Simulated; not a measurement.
Results at the PBE0-D4/def2-TZVP geometry: size of the dipole moment (B3LYP/def2-TZVPP) 3.95 D; size of the dipole moment (ωB97M-V/def2-TZVPP) 3.98 D; LUMO energy (PBE0/def2-TZVPP) -1.84 eV.

Q: Which molecule gave them?
A. `CC1=CC(C)=[O+][Ti-]([OH])([OH])([OH])[O]1`
B. `CC1=CC(C)=[O+][Sn-]([Cl])[O]1`
C. `CC1=CC(C(F)(F)F)=[O+][Ti-]([F])([F])([F])[O]1`
D. `CC1=CC(C(F)(F)F)=[O+][Ti-]([OH])([OH])([F])[O]1`

A: B. The others give `CC1=CC(C(F)(F)F)=[O+][Ti-]([F])([F])([F])[O]1`: 6.05, 5.98, -3.11; `CC1=CC(C(F)(F)F)=[O+][Ti-]([OH])([OH])([F])[O]1`: 4.96, 4.96, -2.64; `CC1=CC(C)=[O+][Ti-]([OH])([OH])([OH])[O]1`: 3.45, 3.43, -1.75.

B3LYP here is the variant with VWN-RPA as its local correlation; programs differ in this.

Wall-clock times of runs on species here: PBE0-D4/def2-TZVP relaxation (4 runs), 14 s to 1.8 min each. They ran on one NVIDIA H100 GPU, with 4 to 11 threads of AMD EPYC 7R13 (where recorded). Some shared hosts and GPUs; development build.
